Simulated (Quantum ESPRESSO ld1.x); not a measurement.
Md59+, configuration [Kr] 4d6. Calculated with ld1.x of Quantum ESPRESSO 7.5: Dirac Kohn-Sham, relativistic LDA (MacDonald-Vosko exchange, VWN5 correlation), spin-unpolarised, spherical densities, point nucleus; open shells fill j = l - 1/2 first.

Unscreened Slater integrals over Kohn-Sham orbitals (cm^-1). Large and small components are both included.

\begin{tabular}{lr}
integral & value \\ \hline
F0(4d5/2,4d5/2) & 714180 \\
F2(4d5/2,4d5/2) & 361020 \\
F4(4d5/2,4d5/2) & 246060 \\
F0(4d5/2,4d3/2) & 724320 \\
F2(4d5/2,4d3/2) & 364700 \\
G2(4d5/2,4d3/2) & 360410 \\
G4(4d5/2,4d3/2) & 245840 \\
F0(4d5/2,4p3/2) & 705340 \\
F2(4d5/2,4p3/2) & 356580 \\
G1(4d5/2,4p3/2) & 435050 \\
G3(4d5/2,4p3/2) & 280720 \\
F0(4d5/2,4p1/2) & 744210 \\
G3(4d5/2,4p1/2) & 294750 \\
F0(4d3/2,4d3/2) & 735140 \\
F2(4d3/2,4d3/2) & 369600 \\
F0(4d3/2,4p3/2) & 714920 \\
F2(4d3/2,4p3/2) & 358840 \\
G1(4d3/2,4p3/2) & 427680 \\
G3(4d3/2,4p3/2) & 277370 \\
F0(4d3/2,4p1/2) & 756240 \\
G1(4d3/2,4p1/2) & 480680 \\
F0(4p3/2,4p3/2) & 699460 \\
F2(4p3/2,4p3/2) & 359430 \\
F0(4p3/2,4p1/2) & 735910 \\
G2(4p3/2,4p1/2) & 345530 \\
F0(4p1/2,4p1/2) & 782690 \\
\end{tabular}

Cost: the calculation behind this took 0.76 s on one thread of Intel Xeon at 2.6 GHz. The host was shared, so the time is rough.
